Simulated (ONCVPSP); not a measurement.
**uranium (U), ONCV: configuration errors across variants**

ONCVPSP 4.0.1 input, shortened (lines: element, Z, core and valence counts, functional; n l f; lmax; l rc ep ncon nbas qcut; lloc lpopt rc5 dvloc0; l nproj debl; icmod fcfact rcfact), LDA (Perdew-Wang 92), scalar-relativistic:

```
  U 92.00   13    5  -001012      upf
    1    0    2.00
    2    0    2.00
    2    1    6.00
    3    0    2.00
    3    1    6.00
    3    2   10.00
    4    0    2.00
    4    1    6.00
    4    2   10.00
    4    3   14.00
    5    0    2.00
    5    1    6.00
    5    2   10.00
    5    3    3.00
    6    0    2.00
    6    1    6.00
    6    2    1.00
    7    0    2.00
    3
    0    1.85    0.00    4    8    5.10
    1    2.55    0.00    4    9    4.80
    2    3.80    0.00    4    8    4.40
    3    1.60    0.00    4    8    9.50
    4    5    1.50    0.00
    0    2    0.60
    1    2    3.90
    2    2    3.80
    3    2    2.00
    3    1.50    1.75
```

All-electron excitation energies from the reference (eV): (1) 5f3 6s2 6p6 6d1 7s1 6.925; (2) 5f3 6s2 6p6 6d1 7s0 19.264; (3) 5f2 6s2 6p6 6d2 7s2 2.169.

5 further variants failed, have other tests or too few solved ones, and are left out.

A true bound ghost makes a file unfit for plane-wave use even where its test errors are small: the radial tests pick states by their node count and pass the ghost by.

Errors AE − PS in meV (a dash: test not solved or not reliable):

| change | (1) | (2) | (3) | bound ghosts | GHOST(+) flags above zero |
| --- | --- | --- | --- | --- | --- |
| base | -4.0 | -12 | +39 | s | p, d |
| all radii but the core radius scaled by about 1.08 (s 2.00, p 2.76, d 4.12, f 1.74 bohr); local potential polynomial inside 1.62 bohr (lpopt 5, dvloc0 0 Ha) | -13 | -68 | +1.6 | none | s, p, d |
| all radii but the core radius scaled by about 1.13 (s 2.08, p 2.88, d 4.28, f 1.80 bohr); local potential polynomial inside 1.68 bohr (lpopt 5, dvloc0 0 Ha) | -15 | -78 | +5.8 | none | s, p, d |
| all radii but the core radius scaled by about 1.21 (s 2.24, p 3.10, d 4.62, f 1.94 bohr); local potential polynomial inside 1.82 bohr (lpopt 5, dvloc0 0 Ha) | -17 | -88 | +9.2 | none | s, p, d |
| all radii but the core radius scaled by about 1.33 (s 2.46, p 3.38, d 5.04, f 2.12 bohr); local potential polynomial inside 1.98 bohr (lpopt 5, dvloc0 0 Ha) | -12 | -60 | +42 | none | d |

(1) Give the same row for: all radii but the core radius scaled by about 1.24 (s 2.30, p 3.18, d 4.72, f 1.98 bohr); local potential polynomial inside 1.86 bohr (lpopt 5, dvloc0 0 Ha).

Results:

(1) -16, -83, +9.7; bound ghosts: none; GHOST(+) flags above zero: s, d.

Cost: 6 timed runs behind this took 7.4 to 8.4 s of wall time each (median 8.1 s), on one thread (processor not recorded).
